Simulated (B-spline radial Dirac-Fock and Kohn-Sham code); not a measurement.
# Scattering functions of Po¹²⁺

System: Po¹²⁺, [Xe] 4f14 5d4.

The computed values come from a radial B-spline solver: configuration-average Dirac-Fock orbitals. f₀ is the Fourier transform of the spherical electron density, S the Waller-Hartree incoherent function, and s = sin θ/λ.

```csv
s (Å⁻¹),f₀,S
0,72.000,0.000
0.05,71.670,0.292
0.1,70.699,1.132
0.15,69.149,2.421
0.2,67.108,4.027
0.25,64.689,5.815
0.3,62.009,7.678
0.35,59.182,9.546
0.4,56.311,11.381
0.45,53.477,13.170
0.5,50.741,14.914
0.6,45.704,18.257
0.7,41.315,21.371
0.8,37.521,24.199
0.9,34.209,26.722
1,31.278,28.981
1.1,28.659,31.039
1.2,26.316,32.952
1.4,22.399,36.473
1.6,19.439,39.679
1.8,17.283,42.621
2,15.715,45.310
2.5,13.053,50.831
3,10.873,54.741
3.5,8.892,57.553
4,7.307,59.709
5,5.443,62.871
6,4.573,65.059
```

f₀ starts at the number of electrons, 72, and has fallen to half at s ≈ 0.85 Å⁻¹. The sum of ⟨r²⟩ over the electrons is 18.02 bohr².
